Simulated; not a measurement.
Calculated with an electronic-structure code (gas phase, PBE0-D4/def2-TZVP geometries, no zero-point term in ΔE). CCSD(T)/CBS adds triple-zeta CCSD(T) − MP2 to the extrapolated MP2 energy (def2 sets, frozen cores). DFT in def2-TZVPP. For Br outer-core shells are correlated without core-valence functions, which leaves a few kJ/mol of doubt a bond. Scalar relativity is left out up to krypton. One conformer a species, not always the lowest.

`C[SiH2]OCO` + `C=CBBr` → `C[SiH2]BBr` + `C=COCO`  (formal exchange of groups at the Si–O bond)

```json
{"species": "`C[SiH2]OCO`", "PBE-D4 energy (Eh)": "-520.69682"}
{"species": "`C=CBBr`", "PBE-D4 energy (Eh)": "-2677.13329"}
{"species": "`C[SiH2]BBr`", "PBE-D4 energy (Eh)": "-2929.62514"}
{"species": "`C=COCO`", "PBE-D4 energy (Eh)": "-268.14003"}
```

Q: Work out ΔE.

A: ΔE = (-2929.62514) + (-268.14003) − (-520.69682) − (-2677.13329) = 0.06494 Eh = +40.8 kcal/mol. CCSD(T)/CBS gives +47.0 kcal/mol.

Largest T1 diagnostic among the species: 0.012.

In def2-TZVPP, CCSD(T) changes the Hartree–Fock value by −4.7 kcal/mol (the triples alone add −0.7 kcal/mol) and MP2 changes it by −2.0 kcal/mol. From PBE to PBE0 (25 % exact exchange), in def2-TZVPP and without D4, ΔE moves by +2.1 kcal/mol.

Wall-clock times of runs on species here (8 to 13 atoms): PBE-D4/def2-TZVPP single point (4 runs), 2 to 3.5 s each on 2 to 4 threads; PBE0-D4/def2-TZVP vibrational analysis, 2.4 min on 2 threads. They ran on various Arm Neoverse and Intel Xeon processors. The hosts were shared, and the program was a development build.
